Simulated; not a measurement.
A geometry optimisation was started from the structure below. [H9Si4]+ (intended: bonds 9 H–Si, 3 Si–Si), all coordinates scaled by 1.25.

```xyz
13

Si    -0.8115     2.8217    -0.0410
Si    -0.0289    -0.0580     0.0034
Si     2.8595    -0.6486     0.4604
Si    -2.0626    -2.1985    -0.4156
H      0.0121     3.5611    -1.4955
H     -0.2019     3.5590     1.5205
H     -2.6294     2.9854    -0.1678
H      3.8190     0.4321    -0.6666
H      3.1965    -2.4121     0.1129
H      3.1921    -0.2454     2.2141
H     -1.5109    -3.7349     0.4149
H     -2.1766    -2.4365    -2.2229
H     -3.6573    -1.6253     0.2832
```
Charge +1, spin multiplicity 1.

Problem. Where does a relaxation with PBE0/def2-TZVP, restricted take it?

Solution. After 39 energy evaluations the energy has fallen by 209.1 kcal/mol and the intended bonds are there. Against the start: all the stretched bonds have shortened, among them Si1–Si2 (2.98 → 2.36 Å), Si1–H5 (1.83 → 1.49 Å), Si1–H6 (1.83 → 1.48 Å), Si1–H7 (1.83 → 1.48 Å), Si2–Si3 (2.98 → 2.36 Å), Si2–Si4 (2.98 → 2.36 Å), Si3–H8 (1.83 → 1.48 Å), Si3–H9 (1.83 → 1.48 Å). The end point (C1): minimum.

Final geometry:
Distances (Å): Si1–Si2 2.359, Si1–H5 1.488, Si1–H6 1.481, Si1–H7 1.478, Si2–Si3 2.357, Si2–Si4 2.358, Si3–H8 1.479, Si3–H9 1.480, Si3–H10 1.489, Si4–H11 1.479, Si4–H12 1.488, Si4–H13 1.479; angles (°): Si2–Si1–H5 100.2, Si2–Si1–H6 106.6, Si2–Si1–H7 109.5, H5–Si1–H6 112.1, H5–Si1–H7 113.0, H6–Si1–H7 114.3, Si1–Si2–Si3 119.0, Si1–Si2–Si4 121.0, Si3–Si2–Si4 119.9, Si2–Si3–H8 109.0, Si2–Si3–H9 108.0, Si2–Si3–H10 99.4, H8–Si3–H9 114.5, H8–Si3–H10 112.6, H9–Si3–H10 112.3, Si2–Si4–H11 108.8, Si2–Si4–H12 99.5, Si2–Si4–H13 107.9, H11–Si4–H12 112.5, H11–Si4–H13 114.5, H12–Si4–H13 112.3.

Bonds are judged by distance (1.2 times the sum of covalent radii, 1.32 for bridging hydrogen, 1.5 where pieces are held stiffly; atoms across a flat four-ring of two O, N, S or halogen bridges, and doubly bridged s-block atoms, are not joined).
